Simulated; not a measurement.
Consider the cleavage of the B–Ga bond: `C[BH][GaH][CH3]` + `OC=[Se]` → `CBOC=[Se]` + `[CH3][GaH2]`.

Isolated molecules relaxed with PBE0-D4/def2-TZVP; ΔE leaves out vibrations. CCSD(T)/CBS adds triple-zeta CCSD(T) − MP2 to the extrapolated MP2 energy (def2 sets, frozen cores). Functionals use def2-TZVPP. For Ga, Se outer-core shells are correlated without core-valence functions, which leaves a few kJ/mol of doubt a bond. Scalar relativity is left out up to krypton. Each species was taken in one conformer, which may not be the lowest.

```json
{"level": "r2SCAN-D4", "ΔE (kJ/mol)": "-140.8"}
{"level": "r2SCAN", "ΔE (kJ/mol)": "-140.2"}
{"level": "HF/def2-TZVPP", "ΔE (kJ/mol)": "-158.0"}
{"level": "MP2/def2-TZVPP", "ΔE (kJ/mol)": "-149.0"}
{"level": "CCSD/def2-TZVPP", "ΔE (kJ/mol)": "-144.8"}
{"level": "HF/def2-QZVPP", "ΔE (kJ/mol)": "-159.1"}
{"level": "HF/CBS(def2)", "ΔE (kJ/mol)": "-159.2"}
{"level": "MP2/CBS(def2)", "ΔE (kJ/mol)": "-146.1"}
```

Task: What does CCSD(T)/CBS give? (Best estimate.)

Result: The calculation gave: -142.2 kJ/mol. The listed levels differ from it by 1.4, 2.0, -15.8, -6.8, -2.6, -16.9, -17.0, -3.9 kJ/mol.

Largest T1 diagnostic among the species: 0.017.

The D4 term adds −4.4 kJ/mol with B3LYP and −2.3 kJ/mol with PBE0; it sums over pairs of atoms, weighted by their polarisabilities, and B3LYP, whose exchange is more repulsive, gets the larger term. In def2-TZVPP, CCSD(T) changes the Hartree–Fock value by +12.9 kJ/mol (the triples alone add −0.3 kJ/mol) and MP2 changes it by +9.0 kJ/mol.

B3LYP here is the variant with VWN-RPA as its local correlation; programs differ in this.

CCSD(T)/CBS has its own doubt, a few kJ/mol and more with outer-core shells, so smaller differences from it don't rank the levels.

Wall times of runs on species here (5 to 12 atoms): PBE0-D4/def2-TZVPP single point (4 runs), 1.6 to 3.2 s each; MP2/def2-QZVPP single point (4 runs), 9 to 29 s each; PBE0-D4/def2-TZVP relaxation (4 runs), 9.5 to 35 s each; CCSD(T)/def2-TZVPP single point (4 runs), 17 s to 2.5 min each. They ran on 2 to 4 threads of Arm Neoverse V2 or Intel Xeon Platinum 8175M (where recorded). Some hosts were shared, so the times are rough. The program was a development build.
